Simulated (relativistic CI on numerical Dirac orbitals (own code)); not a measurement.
**Inner-shell lines of Pm⁴⁴⁺**

Calculated at this level of theory: Dirac-Coulomb-Breit CI, KLI orbitals optimised for each configuration, a model potential for QED, valence Slater integrals scaled by 0.9 (own radial code, finite nucleus).

Configurations in the expansion (outside the closed core 1s2 2s2): 2p⁶3s²3p⁵, 2p⁵3s²3p⁵3d, 2p⁵3s²3p⁵4s, 2p⁵3s²3p⁵4d, 2p⁵3s3p⁶4d, 2p⁵3s3p⁶4s, 2p⁶3s3p⁶. Levels of other configurations are missing.

The table holds the strongest lines. The upper levels have an inner-shell vacancy. Auger decay, open to those above the ionisation limit, is not computed, and radiative decays to configurations outside the model are missing too. Absolute energies can be off by a few tenths of a per cent, and at this charge the scaling can make term splittings too narrow, so close lines can change order. LS names give the leading component, which can be well under half, for lower levels too. Brackets number the levels in order of energy.

| λ (Å) | Upper | Lower | A (s⁻¹) | gA (s⁻¹) |
| --- | --- | --- | --- | --- |
| 2.15303 | 2p⁵3s²3p⁵3d ²P1/2 [24] | 2p⁶3s²3p⁵ ²P°3/2 [1] | 1.97e+14 | 3.94e+14 |
| 2.15209 | 2p⁵3s²3p⁵3d ²D5/2 [25] | 2p⁶3s²3p⁵ ²P°3/2 [1] | 5.81e+14 | 3.49e+15 |
| 2.14812 | 2p⁵3s²3p⁵3d ²P1/2 [44] | 2p⁶3s²3p⁵ ²P°1/2 [2] | 1.06e+15 | 2.12e+15 |
| 2.14798 | 2p⁵3s²3p⁵3d ²P3/2 [27] | 2p⁶3s²3p⁵ ²P°3/2 [1] | 8.07e+14 | 3.23e+15 |
| 2.14745 | 2p⁵3s²3p⁵3d ²D3/2 [45] | 2p⁶3s²3p⁵ ²P°1/2 [2] | 1.05e+15 | 4.19e+15 |
| 2.14707 | 2p⁵3s²3p⁵3d ²S1/2 [28] | 2p⁶3s²3p⁵ ²P°3/2 [1] | 7.74e+14 | 1.55e+15 |
| 2.14665 | 2p⁵3s²3p⁵3d ²P3/2 [29] | 2p⁶3s²3p⁵ ²P°3/2 [1] | 2.21e+14 | 8.83e+14 |
| 2.14523 | 2p⁵3s²3p⁵3d ²D5/2 [30] | 2p⁶3s²3p⁵ ²P°3/2 [1] | 4.39e+14 | 2.63e+15 |
| 1.97266 | 2p⁵3s²3p⁵3d ⁴P1/2 [50] | 2p⁶3s²3p⁵ ²P°3/2 [1] | 6.11e+14 | 1.22e+15 |
| 1.97138 | 2p⁵3s²3p⁵3d ²D3/2 [62] | 2p⁶3s²3p⁵ ²P°1/2 [2] | 5.66e+14 | 2.27e+15 |
| 1.97044 | 2p⁵3s²3p⁵3d ²D5/2 [51] | 2p⁶3s²3p⁵ ²P°3/2 [1] | 6.41e+14 | 3.85e+15 |
| 1.9702 | 2p⁵3s²3p⁵3d ²P3/2 [52] | 2p⁶3s²3p⁵ ²P°3/2 [1] | 6.12e+14 | 2.45e+15 |
| 1.96551 | 2p⁵3s²3p⁵3d ²P1/2 [66] | 2p⁶3s²3p⁵ ²P°1/2 [2] | 6.19e+14 | 1.24e+15 |
| 1.96467 | 2p⁵3s²3p⁵3d ²D3/2 [67] | 2p⁶3s²3p⁵ ²P°1/2 [2] | 7.96e+13 | 3.18e+14 |
| 1.69302 | 2p⁵3s²3p⁵4d ²D5/2 [93] | 2p⁶3s²3p⁵ ²P°3/2 [1] | 1.27e+14 | 7.59e+14 |
| 1.69256 | 2p⁵3s²3p⁵4d ⁴P1/2 [95] | 2p⁶3s²3p⁵ ²P°3/2 [1] | 8.65e+13 | 1.73e+14 |
| 1.69237 | 2p⁵3s²3p⁵4d ²P3/2 [97] | 2p⁶3s²3p⁵ ²P°3/2 [1] | 1.56e+14 | 6.23e+14 |
| 1.69215 | 2p⁵3s²3p⁵4d ²P1/2 [99] | 2p⁶3s²3p⁵ ²P°3/2 [1] | 1.87e+14 | 3.73e+14 |
| 1.6907 | 2p⁵3s3p⁶4d ²P°1/2 [139] | 2p⁶3s3p⁶ ²S1/2 [3] | 3.38e+14 | 6.76e+14 |
| 1.69005 | 2p⁵3s3p⁶4d ²P°3/2 [140] | 2p⁶3s3p⁶ ²S1/2 [3] | 3.21e+14 | 1.28e+15 |
| 1.68913 | 2p⁵3s²3p⁵4d ²P1/2 [102] | 2p⁶3s²3p⁵ ²P°3/2 [1] | 1.06e+14 | 2.11e+14 |
| 1.68898 | 2p⁵3s²3p⁵4d ²D3/2 [103] | 2p⁶3s²3p⁵ ²P°3/2 [1] | 4.37e+13 | 1.75e+14 |
| 1.68875 | 2p⁵3s²3p⁵4d ²D3/2 [124] | 2p⁶3s²3p⁵ ²P°1/2 [2] | 3.70e+14 | 1.48e+15 |
| 1.68873 | 2p⁵3s²3p⁵4d ²P1/2 [125] | 2p⁶3s²3p⁵ ²P°1/2 [2] | 3.79e+14 | 7.58e+14 |
| 1.68823 | 2p⁵3s²3p⁵4d ²D5/2 [104] | 2p⁶3s²3p⁵ ²P°3/2 [1] | 1.81e+14 | 1.08e+15 |
| 1.68776 | 2p⁵3s²3p⁵4d ²P3/2 [105] | 2p⁶3s²3p⁵ ²P°3/2 [1] | 1.63e+14 | 6.52e+14 |
| 1.68546 | 2p⁵3s²3p⁵4d ²D5/2 [106] | 2p⁶3s²3p⁵ ²P°3/2 [1] | 5.09e+13 | 3.05e+14 |
| 1.57377 | 2p⁵3s²3p⁵4d ²D3/2 [167] | 2p⁶3s²3p⁵ ²P°1/2 [2] | 1.22e+14 | 4.89e+14 |
| 1.57316 | 2p⁵3s²3p⁵4d ²P1/2 [168] | 2p⁶3s²3p⁵ ²P°1/2 [2] | 2.18e+14 | 4.36e+14 |
| 1.57244 | 2p⁵3s3p⁶4d ²P°3/2 [176] | 2p⁶3s3p⁶ ²S1/2 [3] | 1.96e+14 | 7.84e+14 |
| 1.57243 | 2p⁵3s3p⁶4d ⁴D°1/2 [177] | 2p⁶3s3p⁶ ²S1/2 [3] | 2.04e+14 | 4.07e+14 |
| 1.57206 | 2p⁵3s²3p⁵4d ⁴P1/2 [152] | 2p⁶3s²3p⁵ ²P°3/2 [1] | 2.04e+14 | 4.08e+14 |
| 1.57169 | 2p⁵3s²3p⁵4d ²D5/2 [153] | 2p⁶3s²3p⁵ ²P°3/2 [1] | 1.84e+14 | 1.11e+15 |
| 1.57146 | 2p⁵3s²3p⁵4d ²P3/2 [154] | 2p⁶3s²3p⁵ ²P°3/2 [1] | 2.06e+14 | 8.24e+14 |
| 1.56821 | 2p⁵3s²3p⁵4d ²D3/2 [172] | 2p⁶3s²3p⁵ ²P°1/2 [2] | 9.28e+13 | 3.71e+14 |

Run time: the run behind this needed 0.32 s (wall time) on one thread (processor not recorded).
